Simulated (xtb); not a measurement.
Intended: ClO (SMILES [O]Cl), doublet, geometry from GFN2-xTB, GFN2-xTB with ALPB(water) (xtb).

Input for xtb:
```
$ xtb mol.xyz --gfn 2 --chrg 0 --uhf 1 --alpb water --iterations 3 --json

# file mol.xyz
2

Cl    -0.00000000    -0.00000000    -0.49281646
O      0.00000000     0.00000000     1.04723499
```

What the program printed (banner, timings and long lists left out):

```
          :  -> integral neglect         0.1000000E-07      :
          :  -> SCF convergence          0.1000000E-05 Eh   :
          :  -> wf. convergence          0.1000000E-03 e    :
          :  Broyden damping             0.4000000          :
          :  net charge                          0          :
          :  unpaired electrons                  1          :
          ...................................................
ERROR STOP

Error termination. Backtrace:

 iter      E             dE          RMSdq      gap      omega  full diag
   1     -8.4276035 -0.842760E+01  0.987E+00    5.82       0.0  T
   2     -8.4784829 -0.508794E-01  0.312E+00    5.64       1.0  T
   3     -8.4792138 -0.730982E-03  0.186E+00    5.69       1.0  T

   *** convergence criteria cannot be satisfied within 3 iterations ***

         #    Occupation            Energy/Eh            Energy/eV
      -------------------------------------------------------------
         1        2.0000           -1.0992235             -29.9114
         2        2.0000           -0.7074650             -19.2511
         3        2.0000           -0.5831477             -15.8683
         4        2.0000           -0.5625007             -15.3064
         5        2.0000           -0.5625007             -15.3064
         6        1.5000           -0.4413543             -12.0099
         7        1.5000           -0.4413543             -12.0099 (HOMO)
         8                         -0.2322159              -6.3189 (LUMO)
         9                         -0.0487093              -1.3254
        10                         -0.0487093              -1.3254
        11                         -0.0193528              -0.5266
        12                         -0.0193528              -0.5266
        13                          0.2527354               6.8773
      -------------------------------------------------------------
                  HL-Gap            0.2091384 Eh            5.6909 eV
             Fermi-level           -0.3890697 Eh          -10.5871 eV

########################################################################
[ERROR] Program stopped due to fatal error
-3- Single point calculation terminated
-2- xtb_calculator_singlepoint: Electronic structure method terminated
-1- scf: Self consistent charge iterator did not converge
########################################################################

abnormal termination of xtb
```

Task: Find the mistake and give the fix.

Result: --iterations 3 is too few SCF cycles. The run doesn't converge: `-1- scf: Self consistent charge iterator did not converge`. Mend: leave the default.
```diff
-$ xtb mol.xyz --gfn 2 --chrg 0 --uhf 1 --alpb water --iterations 3 --json
+$ xtb mol.xyz --gfn 2 --chrg 0 --uhf 1 --alpb water --json
```
The mended run converges to -8.47594 Eh.
